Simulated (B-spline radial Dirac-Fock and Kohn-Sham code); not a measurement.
# Magnetic form factor of the 6d shell of Bh³⁺

System: bohrium as Bh³⁺, 1s2 2s2 2p6 3s2 3p6 3d10 4s2 4p6 4d10 4f14 5s2 5p6 5d10 5f14 6s2 6p6 6d4 (predicted ground configuration).

Input file task.json (cfg lists n, l and occupation; rrms is the nuclear radius in fm):

```json
{"items": [{
  "Z": 107,
  "q": 3,
  "cfg": [[1, 0, 2], [2, 0, 2], [2, 1, 6], [3, 0, 2], [3, 1, 6], [3, 2, 10], [4, 0, 2], [4, 1, 6], [4, 2, 10], [4, 3, 14], [5, 0, 2], [5, 1, 6], [5, 2, 10], [5, 3, 14], [6, 0, 2], [6, 1, 6], [6, 2, 4]],
  "A": 270,
  "rrms": 5.9733,
  "do": ["scatter"],
  "s": [0.0, 0.05, 0.1, 0.15, 0.2, 0.25, 0.3, 0.35, 0.4, 0.45, 0.5, 0.6, 0.7, 0.8, 0.9, 1.0, 1.1, 1.2, 1.4, 1.6, 1.8, 2.0, 2.5, 3.0, 3.5, 4.0, 5.0, 6.0],
  "pz": [0, 0.1, 0.14, 0.21, 0.3, 0.44, 0.63, 0.92, 1.3, 1.9, 2.8, 4.0, 5.8, 8.4, 12.0, 18.0, 25.0, 37.0, 53.0, 77.0, 110.0],
  "hv_scatter": [17479.3, 20000, 30000, 50000, 100000, 200000, 500000, 1000000]
}]}
```

Run with: `python xray_run.py task.json out`

Calculated with a radial finite-basis atomic code, using configuration-average Dirac-Fock orbitals. ⟨j_K⟩ is the integral of the 6d radial density with the spherical Bessel function j_K(4πsr), s = sin θ/λ.

```csv
s (Å⁻¹),⟨j0⟩,⟨j2⟩,⟨j4⟩
0,1.0000,0.0000,0.0000
0.05,0.9269,0.0288,0.0003
0.1,0.7364,0.0990,0.0046
0.15,0.4965,0.1744,0.0184
0.2,0.2747,0.2231,0.0429
0.25,0.1103,0.2328,0.0726
0.3,0.0114,0.2094,0.0991
0.35,-0.0339,0.1669,0.1164
0.4,-0.0437,0.1193,0.1222
0.45,-0.0347,0.0758,0.1175
0.5,-0.0185,0.0413,0.1053
0.6,0.0108,0.0016,0.0707
0.7,0.0237,-0.0088,0.0378
0.8,0.0228,-0.0049,0.0148
0.9,0.0156,0.0027,0.0023
1,0.0076,0.0088,-0.0023
1.1,0.0015,0.0119,-0.0021
1.2,-0.0018,0.0121,0.0003
1.4,-0.0022,0.0077,0.0055
1.6,0.0008,0.0026,0.0074
```

Radial moments of the shell: ⟨r²⟩ = 4.115, ⟨r⁴⟩ = 26.89, ⟨r⁶⟩ = 263.3 in powers of bohr.
